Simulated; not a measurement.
Reactions of `C[CH2][AlH][CH2]C`.

Gas-phase electronic energies from the program, PBE0-D4/def2-TZVP geometries. CCSD(T)/CBS is the MP2 limit (def2-TZVPP, def2-QZVPP) plus CCSD(T) − MP2 in def2-TZVPP, frozen cores. This one scheme is used for every species. Triplets are unrestricted, without spin–orbit coupling. def2 core potentials past Kr. For Br, Sn, Zr outer-core shells are correlated without core-valence functions, which leaves a few kJ/mol of doubt a bond. Scalar relativity is left out up to krypton. One conformer a species, not always the lowest.

```tsv
reaction	MP2/CBS(def2) (kcal/mol)	CCSD(T)/CBS(def2) (kcal/mol)
`C[CH2][AlH][CH2]C` + `[CH3][SnH]([OH])[F]` → `CC[O][SnH]([CH3])[F]` + `C[CH2][AlH2]`	18.1	16.5
`C[CH2][AlH][CH2]C` + `[OH][Zr]([OH])([OH])[SH]` → `C[O][Zr]([OH])([OH])[SH]` + `C[CH2][AlH][CH3]`	7.1	6.3
`C[CH2][AlH][CH2]C` + `NC(F)[SiH3]` → `C[SiH2]C(N)F` + `C[CH2][AlH][CH3]`	-15.9	-15.2
`C[CH2][AlH][CH2]C` + `CB(C)O` → `C[CH2][AlH][CH3]` + `CCB(C)O`	-2.8	-2.8
`C[CH2][AlH][CH2]C` + `C[SiH](N)O` → `CN[SiH](C)O` + `C[CH2][AlH][CH3]`	5.2	4.8
`C[CH2][AlH][CH2]C` + `[AlH2][NH][SiH3]` → `C[CH2][AlH][AlH2]` + `CCN[SiH3]`	43.2	39.5
`C[CH2][AlH][CH2]C` + `C=NB(F)Br` → `C=[N][AlH][CH2]C` + `CCB(F)Br`	-8.3	-8.3
`C[CH2][AlH][CH2]C` → `C[CH2][AlH][CH3]` + `[CH2]` (triplet)	102.3	99.4
`C[CH2][AlH][CH2]C` + H₂ → `C[CH2][AlH][CH3]` + CH₄	-20.3	-20.8
`C[CH2][AlH][CH2]C` → `C[CH2][AlH2]` + `C=C`	34.4	31.5
```

Largest T1 diagnostic: 0.017, for `[OH][Zr]([OH])([OH])[SH]`.

Wall-clock times of runs on species here (2 to 16 atoms): PBE0-D4/def2-TZVPP single point (23 runs), 0.05 to 12 s each on 2 to 4 threads, plus one NVIDIA H100 GPU for one of the runs; PBE0-D4/def2-TZVP vibrational analysis (21 runs), 0.15 s to 5 min each on 2 to 4 threads, plus one NVIDIA H100 GPU for one of the runs. They ran on various AMD EPYC, Arm Neoverse and Intel Xeon processors (where recorded). Some hosts and some GPUs were shared, and the program was a development build.
